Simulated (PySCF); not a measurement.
A run for PySCF: R-B3LYP/LANL2DZ on FGaH4O (SMILES O.[F][GaH2]), a point of a bond scan (R = 1.557 Å).

```python
from pyscf import gto, scf, dft, mp
from pyscf.data.elements import chemcore

mol = gto.M(
    atom='''
    Ga    0.35456496   -0.41925866   -0.04569609
    H     0.62777610   -1.19264869    1.27827245
    H     1.26663665   -0.18702205   -1.29555498
    F    -1.41404782   -0.28321277   -0.43270988
    O     0.03842161    1.62799176    0.61154418
    H    -0.90847460    1.59971507    0.38587673
    H     0.44160570    2.30195500    0.05002015
    ''',
    basis='lanl2dz',
    ecp={'Ga': 'lanl2dz'},
    charge=0, spin=0, verbose=3, max_memory=1800)
mf = dft.RKS(mol, xc='b3lyp')
mf.conv_tol = 1e-8
mf.max_cycle = 100
mf.kernel()
if not mf.converged:
    mf = mf.newton().run(mf.mo_coeff, mf.mo_occ)
```

The log:

```
converged SCF energy = -179.599375760696
```

Self-consistency was reached.

Cost: very roughly 3.0 core-seconds.
